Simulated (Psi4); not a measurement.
The Psi4 input:
```
memory 2 GB

molecule {
0 2
C    -0.00000000   -0.00000000   -0.72327392
C     0.00000000    0.00000000    0.46866225
H     0.00000000    0.00000000    1.52766999
}

set {
  basis def2-svp
  reference uhf
}

energy('ccsd(t)')
print_variables()
```

Problem. What does this run give for the SCF-reference <S^2>, total energy, nuclear repulsion energy, number of basis functions, coupled-cluster correlation energy (without the perturbative part)?

Solution. 
The SCF-reference <S^2> comes out as 1.094 and the total energy comes out as -76.3376 Eh. The nuclear repulsion energy comes out as 20.3914 Eh and the number of basis functions is 33. The coupled-cluster correlation energy (without the perturbative part) comes out as -0.2359 Eh.

These values belong to the state on which the SCF converged, which isn't shown to be the lowest.
